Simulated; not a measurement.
`[K][I]` + H₂S → `[SH][K]` + HI at 700 K and 1 bar (ligand exchange at a K–I bond).

Gas-phase electronic energies from the program, PBE0-D4/def2-TZVP geometries. CCSD(T)/CBS is the MP2 limit (def2-TZVPP, def2-QZVPP) plus CCSD(T) − MP2 in def2-TZVPP, frozen cores. This one scheme is used for every species. Elements past krypton have def2 core potentials. For I, K outer-core shells are correlated without core-valence functions, which leaves a few kJ/mol of doubt a bond. Scalar relativity is left out up to krypton.

| species | CCSD(T)/CBS energy (Eh) | H − E (kJ/mol) | S (J/(mol·K)) |
| --- | --- | --- | --- |
| `[K][I]` | -896.96383 | 26.3 | 290.0 |
| H₂S | -398.97279 | 64.8 | 236.9 |
| `[SH][K]` | -997.85519 | 51.5 | 309.5 |
| HI | -298.03592 | 34.6 | 231.7 |

H − E and S are ideal-gas, rigid-rotor, harmonic terms from PBE0-D4/def2-TZVP. 1 Eh = 2625.50 kJ/mol, R = 8.31446 J/(mol·K).

Task: By hand: ΔE, ΔH, ΔS and ΔG.

Result: ΔE = (-997.85519) + (-298.03592) − (-896.96383) − (-398.97279) = 0.04551 Eh = 119.5 kJ/mol. Δ(H − E) = 51.5 + 34.6 − 26.3 − 64.8 = -5.0, so ΔH = 114.5 kJ/mol. ΔS = 309.5 + 231.7 − 290.0 − 236.9 = 14.3 J/(mol·K). ΔG = 114.5 − 700 × (14.3)/1000 = 104.5 kJ/mol.

Task: By hand: the equilibrium constant, and the temperature at which ΔG would vanish if ΔH and ΔS stayed fixed.

Result: log₁₀ K = −ΔG/(RT ln 10) = -7.8. ΔG = 0 at ΔH/ΔS = 8007 K, far beyond where these terms or the molecules hold.

The number of gas molecules stays the same, so ΔS is small and ΔH decides. A doubt of 5 kJ/mol in ΔE shifts log₁₀ K by 0.4 here. These are equilibria of isolated gas molecules and say nothing of rates. Largest T1 diagnostic: 0.009 (customary marks: 0.02 for closed shells, 0.045 for open ones).

Wall-clock times of runs on species here (2 to 3 atoms): PBE0-D4/def2-TZVPP single point (4 runs), 0.25 to 1.7 s each on 2 threads; CCSD(T)/def2-TZVPP single point (4 runs), 0.3 to 2.3 s each on 2 threads; PBE0-D4/def2-TZVP vibrational analysis (4 runs), 2.9 to 14 s each on 2 threads; CCSD(T)/def2-QZVPP single point (4 runs), 2.6 to 13 s each on 2 threads, plus one NVIDIA H100 GPU for one of the runs. The processor was AMD EPYC 7R13 (where recorded). Some hosts and some GPUs were shared, so the times are rough. The program was a development build.
